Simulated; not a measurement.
Reactions of C₃H₇GaSi (`C#CC[SiH2][GaH2]`).

Program: an electronic-structure code. Geometries: PBE0-D4/def2-TZVP. ΔE: electronic, gas phase. CCSD(T)/CBS is the MP2 limit (def2-TZVPP, def2-QZVPP) plus CCSD(T) − MP2 in def2-TZVPP, frozen cores. This one scheme is used for every species, atoms too. For atomizations the MP2-based limit and the directly extrapolated one differ by several kJ/mol either way, and by 10 to 25 for some Ge, Se and Sn compounds, so smaller differences from it don't rank the levels. Open shells (•) are unrestricted, without spin–orbit coupling. Spin–orbit coupling would lower the free atoms: a little for C, Si; clearly for Ga. For As, Ga outer-core shells are correlated without core-valence functions, so the limit isn't a true one: a few kJ/mol of doubt a bond, and 10 to 20 or more in all where bonds break to atoms. Scalar relativity is left out up to krypton. One conformer a species, not always the lowest.

```tsv
reaction	HF/CBS(def2) (kcal/mol)	CCSD/CBS(def2) (kcal/mol)	CCSD(T)/CBS(def2) (kcal/mol)
`C#CC[SiH2][GaH2]` + `[CH3][AlH][CH3]` → `[CH3][AlH][CH2][GaH2]` + `C#CC[SiH3]`	-2.2	2.5	3.5
`C#CC[SiH2][GaH2]` + NH₃ → `[NH2][GaH2]` + `C#CC[SiH3]`	-14.1	-6.8	-5.4
`C#CC[SiH2][GaH2]` + `CN(C)C` → `C[N](C)[GaH2]` + `C#CC[SiH2]C`	-24.7	-22.0	-21.3
`C#CC[SiH2][GaH2]` + PH₃ → `P[SiH2][GaH2]` + `C#CC`	-8.1	-3.4	-2.3
`C#CC[SiH2][GaH2]` + `N[AsH2]` → `N[AsH][GaH2]` + `C#CC[SiH3]`	-10.5	-5.4	-4.3
`C#CC[SiH2][GaH2]` + H₂ → `[SiH3][GaH2]` + `C#CC`	-14.7	-3.9	-1.4
`C#CC[SiH2][GaH2]` + `CC(C)C` → `C#CC(C)(C)C` + `C[SiH2][GaH2]`	-1.9	1.9	2.7
`C#CC[SiH2][GaH2]` → 3 C• + Ga• + 7 H• + Si•	743.1	991.2	1006.9
`C#CC[SiH2][GaH2]` + `CBCC` → `CB[CH2][GaH2]` + `C#CC[SiH2]C`	-14.2	-11.2	-10.5
`C#CC[SiH2][GaH2]` → `C#C[SiH2][GaH2]` + `[CH2]` (triplet)	61.9	100.2	104.0
```

Largest T1 diagnostic: 0.015, for `C[N](C)[GaH2]`.

Wall-clock times of runs on species here (2 to 16 atoms): PBE0-D4/def2-TZVPP single point (23 runs), 0.05 to 5.5 s each on 2 to 4 threads, plus one NVIDIA H100 GPU for one of the runs; PBE0-D4/def2-TZVP vibrational analysis (21 runs), 0.15 s to 3.6 min each on 2 to 4 threads, plus one NVIDIA H100 GPU for 2 of the runs. They ran on various AMD EPYC, Arm Neoverse and Intel Xeon processors (where recorded). Some hosts and some GPUs were shared, and the program was a development build.
